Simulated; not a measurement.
Starting geometry of a relaxation: CsF, multiplicity 3.

```xyz
2

Cs    -0.6105    -0.5193    -0.8184
F      0.6105     0.5193     0.8184
```
Charge 0, spin multiplicity 3.

Method: r2SCANh/def2-TZVP with def2 ECPs, unrestricted.

After 13 energy evaluations the energy has fallen by 12.2 kcal/mol and it ends as separated Cs + F (closest contact Cs1···F2 5.2 Å). Against the intended bonding: No longer counted as bonds: Cs1–F2 (2.29 → 5.17 Å). The end point (C∞v): shallow minimum of a very loose contact (lowest mode 8 cm⁻¹).

Final geometry:
```xyz
2

Cs    -1.3784    -1.1725    -1.8478
F      1.3784     1.1725     1.8478
```

At this level the state lies 115.4 kcal/mol above the end found at multiplicity 1. At the end point <S²> = 2.00. Spin–orbit coupling is left out, which matters for heavy atoms. Which piece holds the spin is not read from the run. Distances between the pieces and their soft modes are only loosely converged. Bonds are judged by distance (1.2 times the sum of covalent radii, 1.32 for bridging hydrogen, 1.5 where pieces are held stiffly; atoms across a flat four-ring of two O, N, S or halogen bridges, and doubly bridged s-block atoms, are not joined).
